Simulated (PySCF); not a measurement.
RuCp(CO)2(SiH3), C₇H₈O₂RuSi (singlet state).
Geometry (PBE0-D3(BJ)/def2-SVP, Å), atoms numbered from 1 in this order:
```
atom  x, y, z in Å
Ru1    0.1431    0.3677   -0.3842
C2    -0.9488    0.4287    1.5804
C3     0.0425    1.4656    1.5970
C4     1.3167    0.8558    1.4937
C5     1.1253   -0.5635    1.4124
C6    -0.2734   -0.8215    1.4870
H7    -2.0254    0.5687    1.6607
H8    -0.1534    2.5336    1.6767
H9     2.2756    1.3721    1.4808
H10    1.9104   -1.3143    1.3440
H11   -0.7443   -1.8037    1.4800
C12    1.4752    0.3181   -1.6738
O13    2.3169    0.2878   -2.4543
C14   -0.9048    1.4426   -1.4721
O15   -1.5643    2.1198   -2.1244
Si16  -0.8334   -1.4723   -1.5597
H17   -2.2474   -1.7196   -1.1137
H18   -0.0865   -2.7496   -1.2946
H19   -0.8867   -1.3227   -3.0512
```

Level of theory: TDDFT PBE0/def2-SVPD, vertical, gas phase, core orbitals frozen in the response, def2 core potentials past Kr (PySCF). Spin–orbit coupling is left out.

Ground-to-excited transition dipoles (e·a0, same axes as the geometry; the sign carries no meaning), for the states with f of 0.002 or more among the lowest 10:

| state | E (eV) | μx | μy | μz |
| --- | --- | --- | --- | --- |
| S2 | 4.728 | 0.010 | -0.022 | 0.248 |
| S3 | 4.848 | -0.055 | -0.015 | -0.664 |
| S4 | 4.956 | -0.180 | 0.092 | -0.002 |
| S7 | 5.477 | -0.123 | 0.056 | 0.009 |
| S8 | 5.548 | -0.211 | 0.037 | -0.043 |
| S9 | 5.554 | 0.112 | 0.264 | 0.310 |
| S10 | 5.787 | -0.191 | 0.089 | 0.019 |

Q: What oscillator strength does each state have?

A: f = (2/3) ΔE |μ|² with ΔE in hartree (27.2114 eV).

```json
{"state": "S2", "|μ|² (au)": "0.062", "|μ| (D)": "0.63", "f": "0.007"}
{"state": "S3", "|μ|² (au)": "0.444", "|μ| (D)": "1.69", "f": "0.053"}
{"state": "S4", "|μ|² (au)": "0.041", "|μ| (D)": "0.51", "f": "0.005"}
{"state": "S7", "|μ|² (au)": "0.018", "|μ| (D)": "0.34", "f": "0.002"}
{"state": "S8", "|μ|² (au)": "0.048", "|μ| (D)": "0.56", "f": "0.006"}
{"state": "S9", "|μ|² (au)": "0.178", "|μ| (D)": "1.07", "f": "0.024"}
{"state": "S10", "|μ|² (au)": "0.045", "|μ| (D)": "0.54", "f": "0.006"}
```

Q: Which bond between heavy atoms lies closest to the direction of the S3 transition dipole?

A: Ru1–C3 and Ru1–C4, at 29° from it; next Ru1–C2 and Ru1–C5 at 34°.

Q: What angle do the transition dipoles of S3 and S9 make?

A: |cos θ| = |μa·μb| / (|μa| |μb|) = 0.77, so θ ≈ 40° (taken between 0 and 90°, since the signs are arbitrary).

Q: What peak molar absorption coefficient would the strongest computed level give as a lone Gaussian band 0.4 eV wide at half height?

A: ε(max) = 2.175×10⁸ f / FWHM, with the width in cm⁻¹. S3: 2.175×10⁸ × 0.0528 / 3226 ≈ 3600 L mol⁻¹ cm⁻¹.

Time: 2.5 min of wall time (with the writing of density and orbital grids); peak memory 1.5 GiB. Hardware: one thread of an Arm Neoverse V2, shared host.
